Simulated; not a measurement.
Relaxations of different proposals for one formula. [VOF2]+. Multiplicity 1 throughout.

The numbers are results of PBE0-D3(BJ)/def2-TZVP, restricted as run, not measurements.

```tsv
	start	first stationary point	final structure	point group	ΔE (kcal/mol)
A	pyramidal, angles summing to 284°	minimum	same bonds, pyramidal, angles summing to 333°	Cs	0.0
B	T-shaped, trans F/F	minimum	same bonds, pyramidal, angles summing to 333°	Cs	0.0
C	trigonal planar	first-order saddle (C2v; trigonal planar; against the end: sorted bond angles differing by up to 17°)	same bonds, pyramidal, angles summing to 333°	Cs	0.0
D	T-shaped, trans F/O	minimum	same bonds, pyramidal, angles summing to 333°	Cs	0.0
```

A symmetric start tends to keep its symmetry and may stop on a saddle point; such points were followed down their imaginary modes. ΔE is the electronic energy of the final structure above the lowest one found. Bonds are judged by distance (1.2 times the sum of covalent radii, 1.32 for bridging hydrogen, 1.5 where pieces are held stiffly; atoms across a flat four-ring of two O, N, S or halogen bridges, and doubly bridged s-block atoms, are not joined). An optimiser finds the nearest stationary point, so a lower structure may exist.
B, D: The run left the plane of its flat start without a push: numerical noise or an electronic solution of lower symmetry broke it.
